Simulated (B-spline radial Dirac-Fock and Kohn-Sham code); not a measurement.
Radiative decay of the L1 hole in Fr⁴⁺

System: the Fr⁴⁺ ion in the configuration [Xe] 4f14 5d10 6s2 6p3.

Model: independent-particle rates on relativistic LDA orbitals of the hole state (multipoles up to L = 3, Coulomb Auger matrix elements, transition energies from Dirac-Fock). Program: a radial atomic solver.

```
 line  multipole  energy (eV)  rate (s⁻¹)  share (%)
L1-L2         E1        739.8    3.96e+11     0.0142
L1-L3         E1       3615.0    1.15e+14       4.12
  Lβ4         E1      14318.4    9.57e+14       34.2
  Lβ3         E1      14977.0    9.47e+14       33.8
L1-M4         E2      15508.6    3.94e+13       1.41
L1-M5         E2      15643.8    5.89e+13       2.10
  Lγ2         E1      17631.5    2.52e+14       9.01
  Lγ3         E1      17799.5    2.78e+14       9.93
L1-N4         E2      18037.4    6.22e+12      0.222
L1-N5         E2      18068.7    9.94e+12      0.355
L1-O2         E1            –    5.68e+13       2.03
  Lγ4         E1      18496.4    6.30e+13       2.25
L1-O4         E2      18580.7    9.94e+11     0.0355
L1-O5         E2      18585.8    1.60e+12     0.0572
L1-P2         E1      18633.9    5.25e+12      0.188
L1-P3         E1      18640.1    5.93e+12      0.212
```

The listed lines hold 100.0 % of the radiative rate. A dash stands for an energy that rests on an unreliable hole state. The radiative width is 1.84 eV in the length form and 1.85 eV in the velocity form; the two differ because the transition energies are not eigenvalue differences of the potential that gave the orbitals.

Values without a named source are computed, but for edge energies of neutral atoms, which are taken from tables.
